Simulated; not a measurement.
# Relative stability

The two ends of one reaction step of CH5ClGaN, closed shell (PBE0-D4/def2-TZVP).

A:

```xyz
9
angstrom
Ga -1.0553 -0.4292 -1.4158
C 0.8345 0.7015 1.0618
N -0.7258 -1.9570 -0.7073
H 0.5862 -0.3472 0.8836
Cl -1.2334 1.5796 -1.9884
H -0.0707 1.2847 1.2353
H 1.3784 1.1152 0.2117
H 1.4670 0.7617 1.9473
H -1.1809 -2.7093 -1.2279
```

B:

Ga1  (-0.313, 0.067, -0.452)
C2  (0.712, 1.126, 0.819)
N3  (-0.540, -1.723, -0.481)
H4  (-0.139, -2.359, 0.186)
Cl5  (-1.352, 1.049, -2.071)
H6  (0.057, 1.850, 1.307)
H7  (1.490, 1.681, 0.292)
H8  (1.176, 0.498, 1.580)
H9  (-1.091, -2.189, -1.180)
(Å)

Program: an electronic-structure code. Basis: def2-TZVPP. Cores are frozen in the correlated methods. Filled d shells of the heavier atoms are correlated. The def2 sets are not built for correlating such inner shells, so the correlated values are less sure here. B3LYP uses VWN-RPA correlation.

**Question.** Which structure is lower at CCSD(T), and by how much? (An estimate is asked for; the value comes from the calculation.)

**Answer.** Computed: B, by 57.84 kcal/mol (electronic energy, against the other). By their contacts, A is a complex of GaNHCl ([NH][Ga][Cl]) + CH₄ and B is CH₅ClGaN ([CH3][Ga]([NH2])[Cl]).

All methods give the same order:

```
      method  E(B) − E(A) (kcal/mol)
       SPW92                  -59.58
      PBE-D4                  -52.85
     BLYP-D4                  -49.23
   r2SCAN-D4                  -57.36
      B97M-V                  -55.15
     PBE0-D4                  -60.56
    B3LYP-D4                  -56.09
  r2SCAN0-D4                  -63.05
    BHLYP-D4                  -64.18
CAM-B3LYP-D4                  -61.39
     wB97X-V                  -63.08
     wB97M-V                  -61.46
      B2PLYP                  -55.48
    PBE-QIDH                  -62.75
  RPA on PBE                  -53.59
          HF                  -69.73
         MP2                  -56.88
        CCSD                  -61.18
     CCSD(T)                  -57.84
```

No T1 diagnostic of these runs exceeds 0.018.

Labels in which every atom is bracketed show which atoms are joined, not bond orders.

For scale, one of the runs: CCSD(T)/def2-TZVPP, 222 basis functions, launched by `dft run in.yaml --threads 4 --pin off --events-out ev --progress --plain --max-ram 9574MiB`. Hardware: 4 CPU threads of an AMD EPYC 7B13, shared host. Wall time 80 s; peak host memory 3.4 GiB.
